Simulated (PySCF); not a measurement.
C$_{2}$H$_{5}$O (SMILES CC[O]), doublet, geometry from GFN2-xTB; R2SCAN/def2-SVP (PySCF).

A correct input:

PySCF was given this input:
```python
from pyscf import gto, scf, dft

mol = gto.Mole()
mol.atom = '''
    C     1.047024   -0.592239   -0.007778
    C    -0.033474    0.487246   -0.001258
    O    -1.283881    0.104237    0.011538
    H     0.146305    1.197116    0.849888
    H     0.130490    1.191616   -0.860131
    H     2.036772   -0.143996   -0.018373
    H     0.946215   -1.221511    0.873826
    H     0.929965   -1.227162   -0.883301
'''
mol.basis = 'def2-svp'
mol.charge = 0
mol.spin = 1
mol.verbose = 4
mol.build()

mf = dft.UKS(mol)
mf.xc = 'r2scan'
mf.kernel()
mf.analyze()
```

It converges to -154.16036 Eh.

Edit:
```diff
 mf.xc = 'r2scan'
+mf.disp = 'd3-bj'
 mf.kernel()
```

Q: Predict the outcome of the edited job.

A: The dispersion key is misspelt. The program stops before any SCF cycle: `ValueError: Unknown dispersion version d3-bj.`.

Edit:
```diff
 mf = dft.UKS(mol)
-mf.xc = 'r2scan'
+mf0 = mf
+mf = mf0.density_fit(auxbasis='def2-universal-jkfit')
+mf0.xc = 'r2scan'
 mf.kernel()
```

Q: What happens when this is run?

A: xc was set on the first object after density_fit() had made a second one. The run ends without an error, but with the wrong result: -152.94897 Eh against -154.16036 Eh for the correct input (760.2 kcal/mol). Signs: functional in use LDA,VWN in place of r2scan; <S^2> 0.75 in place of 0.76.

Edit:
```diff
 mol.atom = '''
-    C     1.047024   -0.592239   -0.007778
-    C    -0.033474    0.487246   -0.001258
-    O    -1.283881    0.104237    0.011538
-    H     0.146305    1.197116    0.849888
-    H     0.130490    1.191616   -0.860131
-    H     2.036772   -0.143996   -0.018373
-    H     0.946215   -1.221511    0.873826
-    H     0.929965   -1.227162   -0.883301
+C     1.97858904   -1.11916942   -0.01469842
+C    -0.06325673    0.92076221   -0.00237643
+O    -2.42618339    0.19697868    0.02180381
+H     0.27647568    2.26222072    1.60605531
+H     0.24659108    2.25182741   -1.62541108
+H     3.84894116   -0.27211317   -0.03471982
+H     1.78808660   -2.30832085    1.65129157
+H     1.75737872   -2.31900047   -1.66919728
 '''
```

Q: What happens when this is run?

A: Coordinates in bohr were typed where the program reads ångström. The run doesn't converge: `SCF not converged.`.

Edit:
```diff
 mol.basis = 'def2-svp'
-mol.charge = 0
+mol.charge = 1
 mol.spin = 1
```

Q: What happens when this is run?

A: The charge was typed as 1. The program stops before any SCF cycle: `RuntimeError: Electron number 24 and spin 1 are not consistent`.
